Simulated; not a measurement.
Values are calculated unless marked as measured or tabulated.
All-electron atom: Mc in [Rn] 5f14 6d10 7s2 7p3 (a chosen configuration; the ground configuration is not known). Code: a radial shooting solver on a logarithmic mesh with Libxc functionals. Model: Dirac Kohn-Sham, exchange-only PBE, spin-unpolarised, spherical densities, finite nucleus; open shells fill j = l - 1/2 first; Fermi nuclear charge, rms radius 6.1 fm (estimated from 0.836 A^(1/3) + 0.57 fm).

Normalised radial functions P(r) = r R(r) (large component), r in bohr:

```
   r/bohr * 6p3/2, o 7s1/2 (the largest magnitude, 0.964, reaches the edge; | marks zero, & curves that meet)
0.0008416                             * o
 0.001382                             * o
 0.002269                             * o
 0.003727                             |*o
  0.00612                             |o*
  0.01005                             o   *
   0.0165                           o |     *
  0.02688                          o  |      *
  0.04415                             o*
   0.0725                     *       |   o
    0.119                          * o|
   0.1955                        o    |            *
    0.321                      *      |       o
   0.5272                  *      o   |
   0.8588                     o       |                          *
     1.41                             |                 o     *
    2.316                             |   *               o
    3.803                             *     o
    6.245                             *o
    10.26                             &
```

6p3/2: eigenvalue -71.271 eV, 4 radial nodes at r = 0.0469, 0.130, 0.288, 0.612 bohr, <r> = 1.14 bohr, 90 % of the charge inside 1.62 bohr. 7s1/2: eigenvalue -15.816 eV, 6 radial nodes at r = 0.00946, 0.0423, 0.111, 0.239, 0.482, 1.02 bohr, <r> = 2.10 bohr, 90 % of the charge inside 3.04 bohr.

The calculation behind this took 0.2 s of wall time on one thread of AMD EPYC 7R43. The host was shared with other jobs.
